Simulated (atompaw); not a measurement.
## Logarithmic derivatives: Ag (Z = 47), PAW (atompaw)

silver, PAW, made with atompaw 4.2.0.5 (PBEsol, scalar-relativistic). Core [Ar] 3d10, reference 4s2 4p6 4d10 5s0.5 5p0 (charge +0.5). Waves: 4s (bound): rc 1.35 bohr; 5s (bound): rc 2.10 bohr; 4p (bound): rc 1.30 bohr; 5p (bound, empty): rc 2.10 bohr; 4d (bound): rc 1.95 bohr; 4d channel at 0.25 Ry: rc 1.95 bohr. Local part: bessel scheme, radius 1.75 bohr. Core correction: smooth core density matched at 1.60 bohr. Augmentation charge: sinc compensation charge, radius 2.05 bohr; PAW radius 2.10 bohr; waves and projectors: custom polynom2 7 10 vanderbiltortho.

The phase is arctan(r·u′/u) with u = r·R(r), unwrapped; energies in Ry, scanned from -9 to 5 Ry. A pole is an energy at which the radial function vanishes at the test radius. The pseudo phase is shifted by a multiple of π to meet the all-electron one at the reference energy, and phase errors are pseudo minus all-electron; the curves can meet again beyond the range given. Levels narrower than the energy grid can be missing from the lists of poles.

```json
{"channel": "s", "radius (bohr)": "2.11", "reference energy (Ry)": "-0.57", "poles, all-electron": "-7.21, 4.29", "poles, pseudo": "-7.21, 4.08", "unbroken range about the reference energy with phases within 0.05 rad": "the whole range", "phase error 1 Ry above the reference energy (rad)": "-0.004"}
{"channel": "p", "radius (bohr)": "2.11", "reference energy (Ry)": "-0.24", "poles, all-electron": "-4.44", "poles, pseudo": "-4.44", "unbroken range about the reference energy with phases within 0.05 rad": "the whole range", "phase error 1 Ry above the reference energy (rad)": "+0.002"}
{"channel": "d", "radius (bohr)": "2.11", "reference energy (Ry)": "-0.84", "poles, all-electron": "-0.21", "poles, pseudo": "-0.21", "unbroken range about the reference energy with phases within 0.05 rad": "below 3.5", "phase error 1 Ry above the reference energy (rad)": "+0.000"}
```

Phases in the s channel:

| E (Ry) | all-electron | pseudo |
| --- | --- | --- |
| -9.00 | 1.386 | 1.385 |
| -8.52 | 1.375 | 1.374 |
| -8.04 | 1.355 | 1.355 |
| -7.56 | 1.280 | 1.279 |
| -7.08 | -1.672 | -1.673 |
| -6.60 | -1.744 | -1.745 |
| -6.12 | -1.767 | -1.768 |
| -5.64 | -1.784 | -1.784 |
| -5.16 | -1.800 | -1.801 |
| -4.68 | -1.818 | -1.819 |
| -4.20 | -1.838 | -1.839 |
| -3.72 | -1.863 | -1.864 |
| -3.24 | -1.893 | -1.894 |
| -2.76 | -1.933 | -1.934 |
| -2.28 | -1.988 | -1.988 |
| -1.80 | -2.067 | -2.068 |
| -1.32 | -2.193 | -2.193 |
| -0.84 | -2.414 | -2.414 |
| -0.36 | -2.835 | -2.835 |
| 0.12 | -3.477 | -3.479 |
| 0.60 | -3.992 | -3.997 |
| 1.08 | -4.270 | -4.276 |
| 1.56 | -4.423 | -4.429 |
| 2.04 | -4.517 | -4.524 |
| 2.52 | -4.581 | -4.588 |
| 3.00 | -4.628 | -4.636 |
| 3.48 | -4.664 | -4.674 |
| 3.96 | -4.694 | -4.705 |
| 4.44 | -4.720 | -4.733 |
| 4.92 | -4.743 | -4.760 |

Cost: the atompaw run behind this took 5.1 s of wall time on one thread (processor not recorded).
